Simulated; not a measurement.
The selenium ion Se2+, 32 electrons, occupied as [Ar] 3d10 4s2 4p2.

Calculated with a radial shooting solver on a logarithmic mesh with Libxc functionals: scalar-relativistic Kohn-Sham, PBE, spin-polarised, spherical densities, finite nucleus; open shells are filled with parallel spins first; Fermi nuclear charge, rms radius 4.14 fm.

Energy parts (hartree):
| part | energy |
|---|---|
| total | -2428.84048 |
| kinetic | 2478.49875 |
| electron-nucleus | -5829.36179 |
| Hartree | 1009.23502 |
| exchange-correlation | -87.21245 |

Orbitals (lengths in bohr, moments of r in powers of bohr; r(90%) holds 90 % of the orbital's charge):
| orbital | occ. | eigenvalue (hartree) | r(90%) | <r^4> |
|---|---|---|---|---|
| 1s up | 1 | -460.3956 | 0.0788 | 0.00001763 |
| 1s down | 1 | -460.3909 | 0.0788 | 0.00001763 |
| 2s up | 1 | -59.90002 | 0.303 | 0.003546 |
| 2s down | 1 | -59.89776 | 0.303 | 0.003546 |
| 2p up | 3 | -52.78885 | 0.279 | 0.002580 |
| 2p down | 3 | -52.78458 | 0.279 | 0.002580 |
| 3s up | 1 | -8.68056 | 0.856 | 0.2299 |
| 3s down | 1 | -8.67429 | 0.855 | 0.2291 |
| 3p up | 3 | -6.45636 | 0.902 | 0.2842 |
| 3p down | 3 | -6.44914 | 0.901 | 0.2823 |
| 3d up | 5 | -2.78627 | 1.05 | 0.5510 |
| 3d down | 5 | -2.77598 | 1.04 | 0.5313 |
| 4s up | 1 | -1.41613 | 2.48 | 16.24 |
| 4s down | 1 | -1.33495 | 2.49 | 16.41 |
| 4p up | 2 | -0.96902 | 2.94 | 31.77 |
| 4p down | 0 | -0.88648 | 3.00 | 33.99 |

The highest occupied level is 4p up at -26.369 eV. For comparison, the ionisation energy in NIST's Atomic Spectra Database is 31.70 eV (measured). In exact Kohn-Sham theory the highest level is minus the ionisation energy, but local and semilocal functionals leave it too shallow, through self-interaction and a potential that decays too fast; potentials with the right tail come closer.

Time and hardware: the run behind this needed 0.16 s of wall time on one thread (processor not recorded).
